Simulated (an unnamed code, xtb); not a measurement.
One start, two levels: BH3(HNMe2), reference geometry (rough xTB geometry).

```xyz
14

B     -0.0851     1.5081    -0.2165
H      0.9165     1.9370    -0.7056
H     -0.9797     1.4146    -0.9991
H     -0.3935     2.0963     0.7743
C      0.8297    -0.8283    -0.8029
N      0.2720    -0.0219     0.2734
C     -0.8832    -0.6711     0.8784
H      1.0861    -1.8363    -0.4622
H      0.0952    -0.8970    -1.6033
H      1.7189    -0.3421    -1.1978
H      0.9841     0.1199     0.9852
H     -0.6360    -1.6671     1.2581
H     -1.6658    -0.7575     0.1267
H     -1.2594    -0.0546     1.6912
```
Charge 0, spin multiplicity 1.

With GFN2-xTB as run in xtb 6.7.1 the first stationary point (minimum) lies 0.04 kcal/mol below the start; the intended bonds are there, in a shape that is tetrahedral; point group Cs.

Q: What does PBE0/def2-TZVP, restricted in the unnamed code give from the same start?

A: The same connectivity: the first stationary point (minimum) lies 0.65 kcal/mol below the start; the intended bonds are there, in a shape that is tetrahedral; point group Cs.
Bonds (Å): B1–H2 1.214, B1–H3 1.215, B1–H4 1.214, B1–N6 1.625, C5–N6 1.469, C5–H8 1.093, C5–H9 1.090, C5–H10 1.088, N6–C7 1.469, N6–H11 1.016, C7–H12 1.093, C7–H13 1.090, C7–H14 1.088; angles (°): H2–B1–H3 113.1, H2–B1–H4 113.0, H2–B1–N6 105.8, H3–B1–H4 113.1, H3–B1–N6 105.3, H4–B1–N6 105.7, N6–C5–H8 111.2, N6–C5–H9 108.1, N6–C5–H10 108.8, H8–C5–H9 109.8, H8–C5–H10 110.3, H9–C5–H10 108.6, B1–N6–C5 111.7, B1–N6–C7 111.7 (the first ones only).  Bonds are judged by distance (1.2 times the sum of covalent radii, 1.32 for bridging hydrogen, 1.5 where pieces are held stiffly; atoms across a flat four-ring of two O, N, S or halogen bridges, and doubly bridged s-block atoms, are not joined).
